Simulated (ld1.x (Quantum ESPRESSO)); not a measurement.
**americium PAW: all-electron and pseudo phase curves**

Am (Z = 95), PAW, made with ld1.x (Quantum ESPRESSO) 7.5 (revPBE, scalar-relativistic). Core [Xe] 4f14 5d10 5f7, reference 6s2 6p6 6d0 7s2 7p0. Waves: 6s (bound): rcut 1.85, rcutus 1.95 bohr; 7s (bound): rcut 1.85, rcutus 1.95 bohr; 6p (bound): rcut 2.45, rcutus 2.70 bohr; 7p (bound, empty): rcut 2.45, rcutus 2.70 bohr; 6d (bound, empty): rcut 3.30, rcutus 3.50 bohr; 6d channel at 0.9 Ry: rcut 3.30, rcutus 3.50 bohr; 6f channel at -0.05 Ry: rcut 2.40, rcutus 3.35 bohr. Local part: all-electron potential smoothed inside 3.50 bohr (lloc = -1). Core correction: Bessel-smoothed model core inside 1.45 bohr. Augmentation charge: BESSEL, radius 1.65 bohr.

The phase is arctan(r·u′/u) with u = r·R(r), unwrapped; energies in Ry, scanned from -6 to 5 Ry. A pole is an energy at which the radial function vanishes at the test radius. The pseudo phase is shifted by a multiple of π to meet the all-electron one at the reference energy, and phase errors are pseudo minus all-electron; the curves can meet again beyond the range given. Levels narrower than the energy grid can be missing from the lists of poles. n/a: not evaluated, since a narrow level or a reset projector energy made the automatic matching unsafe.

```tsv
channel	radius (bohr)	reference energy (Ry)	poles, all-electron	poles, pseudo	unbroken range about the reference energy with phases within 0.05 rad	phase error 1 Ry above the reference energy (rad)
s	3.82	-0.28	0.69	0.69, 4.74	n/a	n/a
p	3.82	-0.07	-1.65, 1.79	-1.65, 1.78	below 3.4	-0.000
d	3.82	-0.08	0.33, 3.57	0.33, 3.31	below 1.7	+0.000
f	3.82	-0.05	-0.16, 2.34	-0.14, 3.42	-0.1 to 0.5	+0.430
```

Note: ghost state, extra bound levels that the all-electron valence spectrum of the same l lacks: f at -2.28 eV. A true bound ghost makes a file unfit for plane-wave use.

Phases in the p channel:

| E (Ry) | all-electron | pseudo |
| --- | --- | --- |
| -6.00 | 1.460 | 1.460 |
| -5.74 | 1.458 | 1.458 |
| -5.48 | 1.455 | 1.455 |
| -5.22 | 1.452 | 1.452 |
| -4.96 | 1.448 | 1.448 |
| -4.70 | 1.444 | 1.444 |
| -4.44 | 1.440 | 1.440 |
| -4.18 | 1.436 | 1.436 |
| -3.92 | 1.431 | 1.431 |
| -3.66 | 1.425 | 1.425 |
| -3.40 | 1.419 | 1.419 |
| -3.14 | 1.411 | 1.411 |
| -2.88 | 1.402 | 1.402 |
| -2.62 | 1.391 | 1.391 |
| -2.36 | 1.376 | 1.376 |
| -2.10 | 1.351 | 1.351 |
| -1.84 | 1.275 | 1.275 |
| -1.58 | -1.687 | -1.687 |
| -1.32 | -1.777 | -1.777 |
| -1.06 | -1.820 | -1.820 |
| -0.80 | -1.867 | -1.867 |
| -0.54 | -1.935 | -1.935 |
| -0.28 | -2.052 | -2.052 |
| -0.02 | -2.304 | -2.304 |
| 0.24 | -2.996 | -2.996 |
| 0.50 | -3.963 | -3.964 |
| 0.76 | -4.364 | -4.364 |
| 1.02 | -4.527 | -4.527 |
| 1.28 | -4.614 | -4.615 |
| 1.54 | -4.671 | -4.672 |
| 1.80 | -4.713 | -4.715 |
| 2.06 | -4.750 | -4.751 |
| 2.32 | -4.784 | -4.786 |
| 2.58 | -4.820 | -4.824 |
| 2.84 | -4.864 | -4.872 |
| 3.10 | -4.923 | -4.941 |
| 3.36 | -5.022 | -5.066 |
| 3.62 | -5.231 | -5.387 |
| 3.88 | -5.880 | -6.486 |
| 4.14 | -7.030 | -7.338 |
| 4.40 | -7.456 | -7.579 |
| 4.66 | -7.610 | -7.681 |
| 4.92 | -7.688 | -7.739 |

The phases are scanned on a grid, which can step over a narrow ghost, so a range of agreement may be shorter than given.

Run time: the calculation behind this took 2.2 s of wall time on one thread (processor not recorded).
